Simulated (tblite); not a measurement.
Compound: C4H9GeO (doublet state).
Atom-mapped SMILES: `[CH2:1]=[CH:2][GeH:3][O:4][CH2:5][CH3:6]` (hydrogens: H7, H8 on C1; H9 on C2; H10 on Ge3; H11, H12 on C5; H13, H14, H15 on C6)
Bond orders are those of one Lewis drawing.

Computed with GFN2-xTB (tblite), gas phase: L-BFGS steps from a force-field or distance-geometry start until the largest atomic force falls under 0.01 eV/Å.

Step 99: E = -519.2361 eV
```
atom  x, y, z in Å  |  force x, y, z in eV/Å
C1      2.4483    1.3258   -0.6719    0.005   0.028  -0.021
C2      2.2685    0.0277   -0.7899    0.007  -0.015  -0.003
Ge3     0.6395   -0.9472   -1.5661    0.001   0.006  -0.018
O4     -0.4442   -1.1721   -0.1475    0.018   0.035   0.002
C5     -1.1258   -0.2183    0.6121   -0.047   0.027  -0.034
C6     -2.5389    0.0180    0.0863   -0.025  -0.016  -0.034
H7      3.3264    1.7501   -0.1995   -0.016  -0.008  -0.006
H8      1.7386    2.0476   -1.0496   -0.026  -0.039   0.021
H9      3.0120   -0.6771   -0.4361   -0.026   0.009   0.020
H10     1.0832   -2.4751   -1.5049   -0.008  -0.005   0.002
H11    -0.5752    0.7304    0.6453    0.027   0.024   0.013
H12    -1.1813   -0.6117    1.6346   -0.001  -0.005   0.021
H13    -3.0722    0.7241    0.7193    0.052  -0.038   0.018
H14    -2.5068    0.4130   -0.9296    0.063  -0.030   0.037
H15    -3.0764   -0.9272    0.0701   -0.025   0.027  -0.016
```

Step 100: E = -519.2369 eV
```
atom  x, y, z in Å  |  force x, y, z in eV/Å
C1      2.4350    1.3257   -0.6719   -0.004   0.020  -0.018
C2      2.2657    0.0256   -0.7849   -0.003  -0.001  -0.023
Ge3     0.6423   -0.9555   -1.5678    0.015   0.010  -0.013
O4     -0.4451   -1.1812   -0.1520    0.009   0.041   0.000
C5     -1.1213   -0.2249    0.6096   -0.034   0.040  -0.019
C6     -2.5328    0.0259    0.0851   -0.021  -0.017  -0.015
H7      3.3063    1.7589   -0.1957   -0.001  -0.004  -0.004
H8      1.7217    2.0410   -1.0559   -0.022  -0.050   0.025
H9      3.0135   -0.6729   -0.4276   -0.035   0.013   0.023
H10     1.0917   -2.4818   -1.5071   -0.012  -0.009   0.004
H11    -0.5644    0.7207    0.6464    0.026   0.010   0.004
H12    -1.1766   -0.6204    1.6320   -0.020   0.000  -0.005
H13    -3.0572    0.7349    0.7217    0.049  -0.016   0.023
H14    -2.5004    0.4236   -0.9299    0.072  -0.040   0.047
H15    -3.0828   -0.9116    0.0705   -0.018   0.004  -0.030
```

Problem. Estimate the geometry and energy of step 101. (The exact step hangs on the optimiser's Hessian estimate; all steps are aligned on step 100, rigid shifts and turns removed.)

Solution. E = -519.2377 eV, largest force 0.080 eV/Å
```
atom  x, y, z in Å  |  force x, y, z in eV/Å
C1      2.4224    1.3256   -0.6724   -0.005  -0.003  -0.004
C2      2.2631    0.0236   -0.7809   -0.015   0.018  -0.039
Ge3     0.6449   -0.9629   -1.5699    0.025   0.008  -0.003
O4     -0.4458   -1.1892   -0.1559    0.001   0.046  -0.009
C5     -1.1177   -0.2307    0.6072   -0.001   0.033   0.005
C6     -2.5273    0.0328    0.0839   -0.007  -0.017   0.020
H7      3.2867    1.7673   -0.1923    0.014   0.000  -0.002
H8      1.7053    2.0340   -1.0611   -0.030  -0.045   0.018
H9      3.0141   -0.6689   -0.4191   -0.038   0.012   0.025
H10     1.0995   -2.4881   -1.5088   -0.017  -0.009   0.005
H11    -0.5544    0.7115    0.6473    0.019   0.003  -0.005
H12    -1.1717   -0.6282    1.6298   -0.041   0.004  -0.026
H13    -3.0421    0.7446    0.7243    0.037   0.009   0.027
H14    -2.4914    0.4329   -0.9290    0.067  -0.035   0.026
H15    -3.0900   -0.8964    0.0695   -0.008  -0.024  -0.038
```

The energy changes by -0.0008 eV. The first-order estimate −F·Δx gives -0.0011 eV and the mean of the old and new forces, exact on a quadratic surface, -0.0008 eV. The step makes an angle of 82° with the force vector and moves no atom by more than 0.022 Å.

The cost below is that of the whole relaxation. On one thread of an Arm Neoverse N1, no GPU, shared host with 64 logical CPUs at a one-minute load of 48, this took 1.5 s.
